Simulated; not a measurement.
The bohrium ion Bh13+, configuration [Rn] 5f8. All-electron calculation, scalar-relativistic Kohn-Sham, LDA (Slater exchange, VWN5 correlation), spin-polarised, spherical densities, finite nucleus; open shells are filled with parallel spins first (spin-orbit coupling, left out, can overturn this in heavy ions); Fermi nuclear charge, rms radius 5.97 fm (estimated from 0.836 A^(1/3) + 0.57 fm). Program: a radial shooting solver on a logarithmic mesh with Libxc functionals.

Normalised radial functions P(r) = r R(r), r in bohr:

```
   r/bohr * 6s up (the largest magnitude, 1.26, reaches the edge; | marks zero)
 0.001287                             |  *
 0.001717                             |   *
  0.00229                             |   *
 0.003055                             |   *
 0.004074                             |   *
 0.005434                             |   *
 0.007247                             |  *
 0.009666                             |*
  0.01289                            *|
   0.0172                         *   |
  0.02293                       *     |
  0.03059                       *     |
   0.0408                          *  |
  0.05485                             | *
  0.07316                             |       *
  0.09758                             |      *
   0.1301                            *|
   0.1736                   *         |
   0.2315                     *       |
   0.3088                             |      *
   0.4118                             |               *
   0.5493                             |  *
   0.7326         *                   |
   0.9771  *                          |
    1.303            *                |
    1.738                        *    |
    2.318                            *|
    3.092                             *
    4.124                             *
```

6s up: eigenvalue -321.47 eV, 5 radial nodes at r = 0.0113, 0.0488, 0.127, 0.275, 0.571 bohr, <r> = 0.964 bohr, 90 % of the charge inside 1.34 bohr.

Run time: the calculation behind this needed 0.32 s on one thread (processor not recorded).
